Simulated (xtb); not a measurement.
Species: C$_{4}$H$_{5}$Cl, SMILES `C=CC(=C)Cl` (charge 0, multiplicity 1).

Task: Give a relaxed geometry from GFN2-xTB (xtb).

Result: This is not unique; one that fits is the end point of this relaxation (other conformers can exist; outside a Z-matrix the atoms follow the SMILES, hydrogens last).
Cartesian coordinates (Å) in one orientation:
```xyz
10

C      1.705     0.409     0.549
C      0.631     0.331    -0.228
C     -0.630    -0.291     0.133
C     -1.687    -0.352    -0.672
Cl    -0.732    -0.988     1.719
H      1.717     0.000     1.545
H      2.608     0.887     0.212
H      0.643     0.749    -1.225
H     -1.648     0.073    -1.659
H     -2.607    -0.820    -0.374
```
